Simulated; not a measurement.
BH₄InSSi. The species carries charge 0 and has multiplicity 1. In: def2 effective core potential. The bonds changed during the relaxation, so this is another structure than the one it started from.

```xyz
8

S     1.0939   -0.5442   -0.8294
In   -2.2824    0.2627   -1.9842
B    -0.8097   -0.5490   -0.2994
Si    0.1490    0.8122    0.6851
H     1.7506   -1.2834    0.1024
H    -1.1875   -1.5675    0.2078
H     0.3053    2.2109    0.2015
H     0.9809    0.6583    1.9162
```

(1) What are the harmonic wavenumbers in cm⁻¹ at PBE0-D4/def2-TZVP (finite differences of forces, unscaled)? (Best estimate.)

(2) Is this a minimum?

(3) Give the ideal-gas thermochemistry at 298.15 K and 1 bar (rigid rotor, harmonic oscillator; point group C1, symmetry number 1).

(4) And at 400, 500, 600, 800 and 1000 K?

Results:

(1) The program gave: 57, 81, 277, 386, 423, 467, 491, 562, 645, 697, 735, 758, 883, 970, 2171, 2209, 2546, 2590.

(2) Yes, all 18 modes are real.

(3) Zero-point energy 101.4 kJ/mol; H(298) − E = 121.4 kJ/mol; entropy 358.4 J/(mol·K), of which translation 174.3, rotation 120.3, vibration 63.9; G(298) − E = 14.6 kJ/mol. Modes under 100 cm⁻¹ are hindered rotations or soft bends, so the harmonic entropy is rough.

(4) 
```tsv
T (K)	H − E (kJ/mol)	S (J/mol/K)	G − E (kJ/mol)
400	132.7	390.8	-23.6
500	145.0	418.4	-64.1
600	158.3	442.5	-107.2
800	186.9	483.5	-200.0
1000	217.4	517.6	-300.2
```

Wall-clock times of runs on this molecule (8 atoms): PBE0-D4/def2-TZVP relaxation, 54 s; PBE0-D4/def2-TZVP vibrational analysis, 3.4 min. They ran on 2 threads of Arm Neoverse V1. The hosts were shared, so the times are rough. The program was a development build.
